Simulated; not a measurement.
`CCOB(F)Cl` → B• + 2 C• + Cl• + F• + 5 H• + O•  (atomization)

Program: an electronic-structure code. Geometries: PBE0-D4/def2-TZVP. ΔE: electronic, gas phase. CCSD(T)/CBS adds triple-zeta CCSD(T) − MP2 to the extrapolated MP2 energy (def2 sets, frozen cores). This one scheme is used for every species, atoms too. Functionals use def2-TZVPP. Open shells (•) are unrestricted, without spin–orbit coupling. Spin–orbit coupling would lower the free atoms: a little for B, C, Cl, F, O. Each species was taken in one conformer, which may not be the lowest.

| species | r2SCANh energy (Eh) |
| --- | --- |
| `CCOB(F)Cl` | -739.43892 |
| B• | -24.63761 |
| C• | -37.83336 |
| Cl• | -460.11665 |
| F• | -99.72490 |
| H• | -0.49990 |
| O• | -75.05767 |

Q: Work out ΔE.

A: ΔE = 5 × (-0.49990) + 2 × (-37.83336) + (-24.63761) + (-460.11665) + (-99.72490) + (-75.05767) − (-739.43892) = 1.73587 Eh = +1089.3 kcal/mol. CCSD(T)/CBS gives +1089.2 kcal/mol.

Q: What do rigid-rotor, harmonic-oscillator terms from PBE0-D4/def2-TZVP frequencies (298.15 K, 1 bar) make of the CCSD(T)/CBS value? (An estimate is asked.)

A: The calculation gave: ΔZPE = -50.2 kcal/mol, ΔH = +1050.5 kcal/mol, ΔS = 1183 J/(mol·K), ΔG = +966.2 kcal/mol. Open shells count their whole term as degenerate.

Largest T1 diagnostic among the species: 0.014.

From BLYP to BHLYP (50 % exact exchange), in def2-TZVPP and without D4, ΔE moves by −26.0 kcal/mol: exact exchange takes away binding that semilocal exchange gives to molecules. In def2-TZVPP, CCSD(T) changes the Hartree–Fock value by +245.3 kcal/mol (the triples alone add +16.2 kcal/mol) and MP2 changes it by +274.5 kcal/mol; breaking electron pairs costs correlation energy, which Hartree–Fock lacks. At CCSD(T), def2-SVP lies −42.0 kcal/mol from the extrapolated value and def2-TZVPP −25.2 kcal/mol: correlation converges slowly with the basis, and small sets miss more of it in the bonded molecule than in its fragments.

For atomizations the MP2-based limit and the directly extrapolated one differ by several kJ/mol either way, and by 10 to 25 for some Ge, Se and Sn compounds, so smaller differences from it don't rank the levels.

Wall times of runs on species here (11 atoms): PBE0-D4/def2-TZVPP single point, 2.8 s; CCSD(T)/def2-SVP single point, 6.5 s; PBE0-D4/def2-TZVP relaxation, 32 s; PBE0-D4/def2-TZVP vibrational analysis, 2.6 min; CCSD(T)/def2-TZVPP single point, 3.5 min. They ran on 4 threads of AMD EPYC 7B13. The hosts were shared, so the times are rough. The program was a development build.
